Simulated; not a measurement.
Reactions of CH$_{6}$AlNSi, SMILES `N=[C]([AlH2])[SiH3]`.

Isolated molecules relaxed with PBE0-D4/def2-TZVP; ΔE leaves out vibrations. CCSD(T)/CBS is the MP2 limit (def2-TZVPP, def2-QZVPP) plus CCSD(T) − MP2 in def2-TZVPP, frozen cores. This one scheme is used for every species. Elements past krypton have def2 core potentials. For Ge, Te outer-core shells are correlated without core-valence functions, which leaves a few kJ/mol of doubt a bond. Scalar relativity is left out up to krypton. Each species was taken in one conformer, which may not be the lowest.

Q: Order these by ΔE at CCSD(T)/CBS, lowest first. (Estimate.)
A. `N=[C]([AlH2])[SiH3]` + `[OH][AlH][SiH3]` → `[SiH3][O][AlH][SiH3]` + `N=[CH][AlH2]`
B. `N=[C]([AlH2])[SiH3]` + `NCN` → `NC[NH][AlH2]` + `N=C[SiH3]`
C. `N=[C]([AlH2])[SiH3]` + `BS` → `BSC(=N)[SiH3]` + `[AlH3]`
D. `N=[C]([AlH2])[SiH3]` + `C=[C]([GeH3])[TeH]` → `C=[C]([AlH2])[GeH3]` + `N=C([SiH3])[TeH]`

A: A (-117.2 kJ/mol), B (-108.3 kJ/mol), D (-35.0 kJ/mol), C (+9.1 kJ/mol).

Largest T1 diagnostic: 0.015, for `BSC(=N)[SiH3]`.

Wall times of runs on species here: CCSD(T)/def2-TZVPP single point (13 runs), 0.85 s to 8.6 min each. They ran on 2 to 4 threads of various AMD EPYC, Arm Neoverse and Intel Xeon processors (where recorded). Some shared hosts; development build.
